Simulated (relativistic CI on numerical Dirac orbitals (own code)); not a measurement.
**Inner-shell lines of Pr45+**

Computed by Dirac-Coulomb-Breit CI, orbitals from a KLI potential per configuration, a model potential for QED, unscaled Slater integrals (own radial code, finite nucleus).

CI space (outside the closed core 1s2 2s2): 2p⁶3s²3p², 2p⁵3s²3p²3d, 2p⁵3s²3p²4s, 2p⁵3s²3p²4d, 2p⁵3s3p³4s, 2p⁶3s3p³. Levels of other configurations are missing.

The table holds the strongest lines. The upper levels have an inner-shell vacancy. Auger decay, open to those above the ionisation limit, is not computed, and radiative decays to configurations outside the model are missing too. Absolute energies can be off by a few tenths of a per cent, so close lines can change order. LS names give the leading component, which can be well under half, for lower levels too. Brackets number the levels in order of energy.

```csv
λ (Å),Upper,Lower,A (s⁻¹),gA (s⁻¹)
2.2854,2p⁵3s²3p²3d ³D°3 [105],2p⁶3s²3p² ³P2 [5],2.98e+14,2.08e+15
2.28497,2p⁵3s²3p²3d ³P°2 [65],2p⁶3s²3p² ³P1 [2],2.59e+14,1.29e+15
2.28228,2p⁵3s²3p²3d ³D°1 [23],2p⁶3s²3p² ³P0 [1],8.88e+14,2.66e+15
2.28033,2p⁵3s²3p²3d ¹F°3 [72],2p⁶3s²3p² ¹D2 [3],6.48e+14,4.54e+15
2.27966,2p⁵3s²3p²3d ¹D°2 [74],2p⁶3s²3p² ¹D2 [3],8.31e+14,4.15e+15
2.27941,2p⁵3s²3p²3d ³D°1 [69],2p⁶3s²3p² ³P1 [2],7.51e+14,2.25e+15
2.27893,2p⁵3s²3p²3d ³D°3 [111],2p⁶3s²3p² ³P2 [5],4.97e+14,3.48e+15
2.27887,2p⁵3s²3p²3d ³D°2 [70],2p⁶3s²3p² ³P1 [2],5.09e+14,2.55e+15
2.27857,2p⁵3s²3p²3d ¹P°1 [115],2p⁶3s²3p² ¹S0 [6],9.44e+14,2.83e+15
2.27822,2p⁵3s²3p²3d ³P°2 [112],2p⁶3s²3p² ³P2 [5],3.63e+14,1.82e+15
2.27804,2p⁵3s²3p²3d ¹P°1 [75],2p⁶3s²3p² ¹D2 [3],8.80e+14,2.64e+15
2.27551,2p⁵3s²3p²3d ³P°1 [113],2p⁶3s²3p² ³P2 [5],8.55e+14,2.56e+15
2.27549,2p⁵3s²3p²3d ³P°2 [114],2p⁶3s²3p² ³P2 [5],4.53e+14,2.26e+15
2.27336,2p⁵3s²3p²3d ³F°3 [77],2p⁶3s²3p² ¹D2 [3],1.24e+14,8.65e+14
2.27133,2p⁵3s²3p²3d ³D°3 [116],2p⁶3s²3p² ³P2 [5],1.24e+14,8.68e+14
2.11009,2p⁵3s²3p²3d ³D°3 [130],2p⁶3s²3p² ¹D2 [3],3.36e+14,2.35e+15
2.10992,2p⁵3s²3p²3d ³D°1 [126],2p⁶3s²3p² ³P1 [2],4.42e+14,1.33e+15
2.10837,2p⁵3s²3p²3d ³D°2 [128],2p⁶3s²3p² ³P1 [2],2.65e+14,1.33e+15
2.1072,2p⁵3s²3p²3d ³P°2 [158],2p⁶3s²3p² ³P2 [5],3.71e+14,1.86e+15
2.10677,2p⁵3s²3p²3d ³D°1 [160],2p⁶3s²3p² ³P2 [5],4.41e+14,1.32e+15
2.10631,2p⁵3s²3p²3d ³D°1 [119],2p⁶3s²3p² ³P0 [1],6.11e+14,1.83e+15
2.10564,2p⁵3s²3p²3d ³P°1 [167],2p⁶3s²3p² ¹S0 [6],3.17e+14,9.50e+14
2.10464,2p⁵3s²3p²3d ³P°2 [136],2p⁶3s²3p² ¹D2 [3],2.19e+14,1.09e+15
2.10338,2p⁵3s²3p²3d ³P°1 [138],2p⁶3s²3p² ¹D2 [3],4.96e+14,1.49e+15
2.10314,2p⁵3s²3p²3d ³D°3 [164],2p⁶3s²3p² ³P2 [5],5.29e+14,3.70e+15
2.10163,2p⁵3s²3p²3d ³F°3 [139],2p⁶3s²3p² ¹D2 [3],1.82e+14,1.28e+15
1.77841,2p⁵3s²3p²4d ³D°1 [197],2p⁶3s²3p² ³P0 [1],3.48e+14,1.04e+15
1.77799,2p⁵3s²3p²4d ³D°3 [336],2p⁶3s²3p² ³P2 [5],2.03e+14,1.42e+15
1.77748,2p⁵3s²3p²4d ³P°2 [338],2p⁶3s²3p² ³P2 [5],2.18e+14,1.09e+15
1.77738,2p⁵3s²3p²4d ¹P°1 [269],2p⁶3s²3p² ¹D2 [3],3.40e+14,1.02e+15
1.77737,2p⁵3s²3p²4d ¹D°2 [270],2p⁶3s²3p² ¹D2 [3],2.09e+14,1.04e+15
1.77729,2p⁵3s²3p²4d ¹F°3 [271],2p⁶3s²3p² ¹D2 [3],1.96e+14,1.37e+15
1.7694,2p⁵3s²3p²4d ³D°3 [352],2p⁶3s²3p² ³P2 [5],1.29e+14,9.04e+14
1.66362,2p⁵3s²3p²4d ³P°2 [452],2p⁶3s²3p² ³P2 [5],1.86e+14,9.31e+14
1.66341,2p⁵3s²3p²4d ³D°3 [454],2p⁶3s²3p² ³P2 [5],1.97e+14,1.38e+15
```

The calculation behind this needed 1.9 s on one thread (processor not recorded).
